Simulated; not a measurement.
`N=C[SiH]1C=N1`. The species carries charge 0 and has multiplicity 1.

```xyz
9

N     1.024   -0.204    1.982
C     0.304   -0.562    0.999
Si    0.205    0.575   -0.474
C    -1.140    0.451   -1.640
N    -0.126   -0.184   -2.074
H     1.008   -0.893    2.737
H    -0.263   -1.504    0.978
H     1.108    1.737   -0.407
H    -2.120    0.584   -2.100
```

Question: What are the harmonic wavenumbers in cm⁻¹ at PBE0-D4/def2-TZVP (finite differences of forces, unscaled)? (An estimate is asked.)

Answer: the program gave: 97, 161, 233, 341, 581, 663, 671, 709, 790, 829, 847, 1142, 1161, 1185, 1391, 1605, 1672, 2291, 3005, 3107, 3440.

Question: Is this a minimum?

Answer: Yes, all 21 modes are real.

Question: Give the ideal-gas thermochemistry at 298.15 K and 1 bar (rigid rotor, harmonic oscillator; point group C1, symmetry number 1).

Answer: Zero-point energy 155.0 kJ/mol; H(298) − E = 173.0 kJ/mol; entropy 319.2 J/(mol·K), of which translation 164.1, rotation 107.6, vibration 47.5; G(298) − E = 77.8 kJ/mol. Modes under 100 cm⁻¹ are hindered rotations or soft bends, so the harmonic entropy is rough.

Wall times of runs on this molecule (9 atoms): PBE0-D4/def2-TZVP relaxation, 37 s; PBE0-D4/def2-TZVP vibrational analysis, 2.8 min. They ran on 2 threads of Arm Neoverse V1. The hosts were shared, and the program was a development build.
